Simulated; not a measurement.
Sb V, 47 electrons, occupied as [Kr] 4d10 4f1 (not the ground configuration). Calculated with a radial shooting solver on a logarithmic mesh with Libxc functionals: scalar-relativistic Kohn-Sham, r2SCAN, spin-polarised, spherical densities, finite nucleus; open shells are filled with parallel spins first (spin-orbit coupling, left out, can overturn this in heavy ions); meta-GGA in the generalised Kohn-Sham scheme; Fermi nuclear charge, rms radius 4.6802 fm.

X-ray form factor f0, the Fourier transform of the density (f0(0) = 47):

sin(theta)/lambda (1/angstrom),f0 (electrons)
0.05,46.482
0.1,45.087
0.15,43.124
0.2,40.830
0.25,38.349
0.3,35.796
0.4,30.899
0.5,26.761
0.6,23.562
0.8,19.379
1,16.688
1.25,13.876
1.5,11.320
2,7.619

The calculation behind this needed 0.28 s of wall time on one thread (processor not recorded).
